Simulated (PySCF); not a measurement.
How the numbers were obtained: GIAO PBE0/pcSseg-1 shieldings, geometry from GFN2-xTB, in PySCF 2.14.0 with density-fitted response routines (non-relativistic, no solvent, single conformer, averaged over atoms made equivalent by symmetry, fast rotation or ring inversion).

Shifts are taken against calculated references (same method and geometry level): ¹H, ¹³C vs TMS. Shifts are as computed. Against solution values, carbons near 30 ppm lie about +3 ppm off and those near 130 ppm about +5 ppm. Of 1309 compounds with measured shifts, 239 miss one by over three times the rms of a fit or turn the order of signals round; such compounds aren't used in these exercises.

Task: Order these molecules by the shift of their most shielded carbon, lowest δ first.
A. F[C@]12C=C[C@](F)(C1)C2
B. FCC=C=C=CCF
C. C=C[C@]1(F)C=C(F)C1
D. C[C@H]1C(F)=C/C1=C/F
E. C=C(F)/C=C/C=C\F
F. FC1=C[C@@H]2C[C@]2(F)C1

Result: D (18.5 ppm, methyl carbon), F (25.3 ppm, three-membered-ring carbon), C (51.0 ppm, allylic sp3 CH2), A (79.2 ppm, sp3 CH2 in a ring), B (87.3 ppm, allylic sp3 CH2 bonded to F), E (101.1 ppm, terminal =CH2 carbon).

Task: How many ¹³C and ¹H signals does each give (equivalence by symmetry and fast rotation, but not about amide C–N or C=N bonds)? `C[C@H]1C(F)=C/C1=C/F`, `C=C(F)/C=C/C=C\F`, `FC1=C[C@@H]2C[C@]2(F)C1`, `C=C[C@]1(F)C=C(F)C1`, `F[C@]12C=C[C@](F)(C1)C2`, `FCC=C=C=CCF`

Result: C[C@H]1C(F)=C/C1=C/F: 6 C, 4 H; C=C(F)/C=C/C=C\F: 6 C, 6 H; FC1=C[C@@H]2C[C@]2(F)C1: 6 C, 6 H; C=C[C@]1(F)C=C(F)C1: 6 C, 6 H; F[C@]12C=C[C@](F)(C1)C2: 3 C, 3 H; FCC=C=C=CCF: 3 C, 2 H.

Timing: 6 timed runs behind this (PBE0/pcSseg-1 NMR shielding; inputs of 14 atoms) took 16 to 48 s of wall time each (median 31 s), on one thread of various Arm Neoverse processors. The hosts were shared, so the times are rough.
